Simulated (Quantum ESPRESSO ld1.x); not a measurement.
Values are calculated unless marked as measured or tabulated.
Q: The aim is neutral astatine in [Hg] 6p5. This ld1.x (Quantum ESPRESSO 7.5) run was made with `OMP_NUM_THREADS=1 ld1.x < ld1.in > ld1.out`. Can the result be used? Name any fault.

```
 &input
    zed=85.0,
    iswitch=1,
    rel=1,
    dft='PZ',
    config='[Pd] 6p5',
    prefix='ld1',
    max_out_wfc=37,
    file_charge='ld1.rho',
 /
```

Output (excerpt):

```
     Program LD1 v.7.5 starts

 %%%%%%%%%%%%%%%%%%%%%%%%%%%%%%%%%%%%%%%%%%%%%%%%%%%%%%%%%%%%%%%%%%%%%%%%%%%%%%
     Error in routine el_config (1):
     wrong core: Pd
 %%%%%%%%%%%%%%%%%%%%%%%%%%%%%%%%%%%%%%%%%%%%%%%%%%%%%%%%%%%%%%%%%%%%%%%%%%%%%%

     stopping ...
```

A: No (refused). The line at issue: config='[Pd] 6p5'. The program stops in el_config with "wrong core: Pd": the cores known are He, Ne, Ar, Kr, Xe, Hg and Rn. The sound input gives -22855.967 hartree.
